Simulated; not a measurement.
A geometry optimisation was started from the structure below. H3O4Si (intended: SMILES [O][Si](O)(O)O), positions of O1 and Si2 exchanged.

```xyz
8

O     -0.1809     0.1198     0.0123
Si    -1.1851     0.8727     0.9846
O     -0.7363    -1.1349    -0.8384
O      0.7845     0.9796    -0.9570
O      0.6876    -0.4601     1.3106
H     -0.8104    -1.0668    -1.7854
H      1.2015     1.7655    -0.6149
H      0.2392    -1.0757     1.8883
```
Charge 0, spin multiplicity 2.

The numbers are results of PBE0/def2-TZVP, unrestricted as run, not measurements.

After 35 energy evaluations the energy has fallen by 303.0 kcal/mol and it ends as a complex of H2O3Si + HO (closest contact O1···H7 1.8 Å). Against the start: Newly counted as bonds: Si2–O3 (2.75 → 1.61 Å), Si2–O5 (2.32 → 1.60 Å). The end point (Cs): minimum of the loosely bound pieces.

Final geometry:
```xyz
8

O      0.3355     1.4481     0.5084
Si    -0.0356    -0.0143     0.6925
O     -0.2389    -1.0554    -0.5156
O      0.3813     1.1291    -2.2035
O     -0.2807    -0.7461     2.0990
H     -0.0877    -0.6033    -1.3714
H      0.4367     1.5211    -1.2868
H     -0.5106    -1.6790     2.0775
```

Another start of this set ends 55.0 kcal/mol lower at this level (the intended structure, SMILES [O][Si](O)(O)O; C1). At the end point <S²> = 0.75. Which piece holds the spin is not read from the run. Distances between the pieces and their soft modes are only loosely converged. Bonds are judged by distance (1.2 times the sum of covalent radii, 1.32 for bridging hydrogen, 1.5 where pieces are held stiffly; atoms across a flat four-ring of two O, N, S or halogen bridges, and doubly bridged s-block atoms, are not joined).
